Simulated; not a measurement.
Values are calculated unless marked as measured or tabulated.
Q: All-electron atom: Db III in [Rn] 5f14 6d2 7s1. Code: a radial shooting solver on a logarithmic mesh with Libxc functionals. Model: Dirac Kohn-Sham, BLYP, spin-unpolarised, spherical densities, point nucleus; open shells are shared between the two j in proportion to 2j + 1.

Spin-orbit splittings of the eigenvalues, e(l+1/2) - e(l-1/2), with zeta = 2 splitting/(2l+1) and mean radii in bohr:

| shell | occ. | splitting (eV) | zeta (eV) | <r> j=l-1/2 | <r> j=l+1/2 |
|---|---|---|---|---|---|
| 2p | 6 | 7595 | 5063 | 0.03589 | 0.04810 |
| 3p | 6 | 1810 | 1207 | 0.1110 | 0.1328 |
| 3d | 10 | 331.9 | 132.7 | 0.1136 | 0.1197 |
| 4p | 6 | 502.0 | 334.7 | 0.2530 | 0.2937 |
| 4d | 10 | 85.88 | 34.35 | 0.2862 | 0.2975 |
| 4f | 14 | ? | ? | 0.2782 | 0.2835 |
| 5p | 6 | 135.8 | 90.56 | 0.5281 | 0.6119 |
| 5d | 10 | 19.71 | 7.882 | 0.6599 | 0.6873 |
| 5f | 14 | 3.337 | 0.9534 | 0.8873 | 0.9135 |
| 6p | 6 | 22.92 | 15.28 | 1.217 | 1.478 |
| 6d | 2 | 1.479 | 0.5917 | 2.103 | 2.233 |

Estimate the 4f splitting.

A: 24.52 eV (zeta = 7.007 eV).

Cost: the run behind this took 0.25 s of wall time on one thread (processor not recorded).
